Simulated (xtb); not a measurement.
xtb input (GFN1-xTB):

```bash
xtb mol.xyz --gfn 1 --sp --chrg 1 --uhf 0
```
mol.xyz:
```
3

Sc     0.38147081     0.18478914     0.12900399
F     -0.65158491     0.88829231    -1.12099913
F     -0.23851365    -1.31946697     0.81998983
```

End of the output:

```
         :::::::::::::::::::::::::::::::::::::::::::::::::::::
         ::                     SUMMARY                     ::
         :::::::::::::::::::::::::::::::::::::::::::::::::::::
         :: total energy             -10.743405257250 Eh    ::
         :: gradient norm              0.029514598762 Eh/a0 ::
         :: HOMO-LUMO gap              2.758304339852 eV    ::
         ::.................................................::
         :: SCC energy               -10.754005528344 Eh    ::
         :: -> electrostatic           0.238182566564 Eh    ::
         :: repulsion energy           0.010927545581 Eh    ::
         :: dispersion energy         -0.000327274487 Eh    ::
         :: halogen bond corr.         0.000000000000 Eh    ::
         :: add. restraining           0.000000000000 Eh    ::
         :: total charge               1.000000000001 e     ::
         :::::::::::::::::::::::::::::::::::::::::::::::::::::

           -------------------------------------------------
          |                Property Printout                |
           -------------------------------------------------

    * Orbital Energies and Occupations

         #    Occupation            Energy/Eh            Energy/eV
      -------------------------------------------------------------
         1        2.0000           -1.2447088             -33.8703
         2        2.0000           -1.2195434             -33.1855
         3        2.0000           -0.9696041             -26.3843
         4        2.0000           -0.9061785             -24.6584
         5        2.0000           -0.8980201             -24.4364
         6        2.0000           -0.8900375             -24.2192
         7        2.0000           -0.8868298             -24.1319
         8        2.0000           -0.8852494             -24.0889 (HOMO)
         9                         -0.7838836             -21.3306 (LUMO)
        10                         -0.7238035             -19.6957
        11                         -0.7231436             -19.6777
        12                         -0.7213495             -19.6289
        13                         -0.7117112             -19.3666
        14                         -0.6979380             -18.9919
        15                         -0.5701983             -15.5159
        16                         -0.4040068             -10.9936
        17                         -0.3200766              -8.7097
      -------------------------------------------------------------
                  HL-Gap            0.1013658 Eh            2.7583 eV
             Fermi-level           -0.8345665 Eh          -22.7097 eV

  Mulliken/CM5 charges         n(s)   n(p)   n(d)
     1Sc    1.03928  1.39693   1.170  0.784  0.008
     2F    -0.01964 -0.19847   1.709  5.310  0.000
     3F    -0.01964 -0.19846   1.709  5.310  0.000

Wiberg/Mayer (AO) data.
largest (>0.10) Wiberg bond orders for each atom

 ---------------------------------------------------------------------------
     #   Z sym  total        # sym  WBO       # sym  WBO       # sym  WBO
 ---------------------------------------------------------------------------
     1  21 Sc   2.345 --     3 F    1.173     2 F    1.173
     2   9 F    1.515 --     1 Sc   1.173     3 F    0.342
     3   9 F    1.515 --     1 Sc   1.173     2 F    0.342
 ---------------------------------------------------------------------------

Topologies differ in total number of bonds
Writing topology from bond orders to xtbtopo.mol

 dipole moment from electron density (au)
     X       Y       Z
   1.1463   0.5553   0.3876  total (Debye):    3.384

           -------------------------------------------------
          | TOTAL ENERGY              -10.743405257250 Eh   |
          | GRADIENT NORM               0.029514598762 Eh/α |
          | HOMO-LUMO GAP               2.758304339852 eV   |
           -------------------------------------------------

------------------------------------------------------------------------
------------------------------------------------------------------------
Note: The following floating-point exceptions are signalling: IEEE_UNDERFLOW_FLAG IEEE_DENORMAL
normal termination of xtb
 total:
 SCF:
```
